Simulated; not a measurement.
Species: Hs6+. Configuration: [Rn] 5f14 6d2.

Method: Dirac Kohn-Sham, PBEsol, spin-unpolarised, spherical densities, finite nucleus; open shells are shared between the two j in proportion to 2j + 1; Fermi nuclear charge, rms radius 5.97 fm (estimated from 0.836 A^(1/3) + 0.57 fm); computed with a radial shooting solver on a logarithmic mesh with Libxc functionals.

Energy parts (hartree):
total: -42843.8165
kinetic: 58812.8434
electron-nucleus: -116221.7660
Hartree: 15205.6292
exchange-correlation: -640.5231

Orbitals (lengths in bohr, moments of r in powers of bohr; r(max) is where P^2 peaks):
| orbital | occ. | eigenvalue (hartree) | <r> | <r^2> | r(max) | small-component weight |
|---|---|---|---|---|---|---|
| 1s1/2 | 2 | -6375.776 | 0.01052 | 0.0001602 | 0.005813 | 1.87e-01 |
| 2s1/2 | 2 | -1274.669 | 0.04320 | 0.002290 | 0.03716 | 4.58e-02 |
| 2p1/2 | 2 | -1239.914 | 0.03387 | 0.001498 | 0.02482 | 4.64e-02 |
| 2p3/2 | 4 | -915.5139 | 0.04655 | 0.002647 | 0.03612 | 3.59e-02 |
| 3s1/2 | 2 | -339.6882 | 0.1139 | 0.01504 | 0.1064 | 1.61e-02 |
| 3p1/2 | 2 | -322.8671 | 0.1056 | 0.01320 | 0.09711 | 1.61e-02 |
| 3p3/2 | 4 | -245.1030 | 0.1282 | 0.01917 | 0.1191 | 1.30e-02 |
| 3d3/2 | 4 | -218.6641 | 0.1095 | 0.01409 | 0.09031 | 1.29e-02 |
| 3d5/2 | 6 | -204.7644 | 0.1158 | 0.01562 | 0.09580 | 1.22e-02 |
| 4s1/2 | 2 | -96.66329 | 0.2447 | 0.06785 | 0.2356 | 6.19e-03 |
| 4p1/2 | 2 | -88.54240 | 0.2405 | 0.06610 | 0.2300 | 6.11e-03 |
| 4p3/2 | 4 | -66.71847 | 0.2823 | 0.09059 | 0.2706 | 4.91e-03 |
| 4d3/2 | 4 | -54.01167 | 0.2742 | 0.08660 | 0.2567 | 4.69e-03 |
| 4d5/2 | 6 | -50.35155 | 0.2856 | 0.09372 | 0.2674 | 4.43e-03 |
| 4f5/2 | 6 | -33.63043 | 0.2655 | 0.08150 | 0.2198 | 4.08e-03 |
| 4f7/2 | 8 | -32.57062 | 0.2708 | 0.08466 | 0.2244 | 3.97e-03 |
| 5s1/2 | 2 | -25.94462 | 0.4881 | 0.2667 | 0.4720 | 2.28e-03 |
| 5p1/2 | 2 | -22.39794 | 0.4979 | 0.2788 | 0.4777 | 2.18e-03 |
| 5p3/2 | 4 | -16.33601 | 0.5823 | 0.3807 | 0.5557 | 1.70e-03 |
| 5d3/2 | 4 | -11.15851 | 0.6222 | 0.4391 | 0.5784 | 1.46e-03 |
| 5d5/2 | 6 | -10.28331 | 0.6487 | 0.4772 | 0.6013 | 1.36e-03 |
| 6s1/2 | 2 | -6.45750 | 1.020 | 1.159 | 0.9543 | 6.34e-04 |
| 6p1/2 | 2 | -5.24826 | 1.096 | 1.341 | 1.009 | 5.48e-04 |
| 5f5/2 | 6 | -4.30558 | 0.7863 | 0.7231 | 0.6639 | 9.21e-04 |
| 5f7/2 | 8 | -4.13845 | 0.8055 | 0.7590 | 0.6775 | 8.83e-04 |
| 6p3/2 | 4 | -4.06336 | 1.308 | 1.907 | 1.201 | 3.89e-04 |
| 6d3/2 | 0.8 | -2.62786 | 1.604 | 2.885 | 1.430 | 2.54e-04 |
| 6d5/2 | 1.2 | -2.51090 | 1.673 | 3.134 | 1.495 | 2.35e-04 |

The highest occupied level is 6d5/2 at -68.325 eV. The electron density at the nucleus is 2.456e+07 e/bohr^3. Summed over all electrons, <r^2> = 39.35 bohr^2, which gives a Langevin (diamagnetic) susceptibility term of -31.2 x 10^-6 cm^3/mol. For comparison, the ionisation energy in NIST's Atomic Spectra Database is 78.1 eV (semi-empirical). In exact Kohn-Sham theory the highest level is minus the ionisation energy, but local and semilocal functionals leave it too shallow, through self-interaction and a potential that decays too fast; potentials with the right tail come closer.

Beside tabulated values, note that spin-unpolarised runs miss the spin-polarisation part of the exchange energy of open shells.

The run behind this needed 0.19 s (wall time) on one thread (processor not recorded).
